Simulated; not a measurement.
A geometry relaxed with CAM-B3LYP-D3(BJ)/def2-TZVPD, charge 0, multiplicity 1:

```xyz
8

C      2.1411     0.1653     0.2268
C      0.9712    -0.0879     0.1348
Si    -0.8092    -0.4713    -0.0218
O     -1.7115     0.8975    -0.0479
H      3.1784     0.3883     0.3117
H     -1.2601    -1.2327     1.1520
H     -0.9809    -1.2606    -1.2580
H     -1.5100     1.5882    -0.6818
```

Q: Write the SMILES and the bond lengths and angles.

A: `C#C[SiH2]O`
Bond lengths (Å): C1–C2 1.200, C1–H5 1.064, C2–Si3 1.828, Si3–O4 1.640, Si3–H6 1.470, Si3–H7 1.477, O4–H8 0.959. Bond angles (°): C2–C1–H5 179.8, C1–C2–Si3 179.5, C2–Si3–O4 111.2, C2–Si3–H6 109.8, C2–Si3–H7 107.3, O4–Si3–H6 106.0, O4–Si3–H7 111.7, H6–Si3–H7 110.8, Si3–O4–H8 119.7.
